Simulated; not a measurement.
Hf2C2⁺. Total charge 1; doublet. Geometry B3LYP-D4/def2-TZVP, that of the neutral singlet.

Cartesian coordinates in Å:
```
Hf 1.048 0.608 -0.903
Hf -1.493 -0.006 0.235
C 0.125 -1.082 -0.305
C 0.320 0.479 0.973
```

In the def2 sets Hf takes a core potential; there is no spin–orbit coupling. The structure comes from a short search, and lower isomers may exist.

Problem. Estimate the α-spin orbital energies around the gap (eV) with PBE-D4/def2-TZVP, r2SCAN-D4/def2-TZVP, PBE0-D4/def2-TZVP.

Solution. 
| orbital | PBE-D4/def2-TZVP | r2SCAN-D4/def2-TZVP | PBE0-D4/def2-TZVP |
| --- | --- | --- | --- |
| HOMO−5 | -11.41 | -11.45 | -12.23 |
| HOMO−4 | -10.96 | -10.97 | -11.79 |
| HOMO−3 | -10.87 | -10.86 | -11.76 |
| HOMO−2 | -10.15 | -10.19 | -11.09 |
| HOMO−1 | -9.38 | -9.48 | -10.07 |
| HOMO | -9.38 | -9.31 | -10.02 |
| LUMO | -7.34 | -7.10 | -6.56 |
| LUMO+1 | -7.26 | -7.07 | -6.48 |
| LUMO+2 | -7.25 | -6.98 | -6.43 |
| LUMO+3 | -6.93 | -6.59 | -5.99 |
| LUMO+4 | -6.41 | -6.12 | -5.59 |
| LUMO+5 | -6.39 | -6.09 | -5.55 |
| β HOMO | -9.31 | -9.30 | -10.05 |
| β LUMO | -8.36 | -7.83 | -7.43 |

Wall-clock times with 4 atoms in the input: PBE-D4/def2-TZVP single point, 4.4 s; PBE0-D4/def2-TZVP single point, 5.5 s; r2SCAN-D4/def2-TZVP single point, 11 s. They ran on 4 threads of Arm Neoverse N1. Each time covers all that its run computed. The hosts were shared, so the times are rough. The program was a development build.
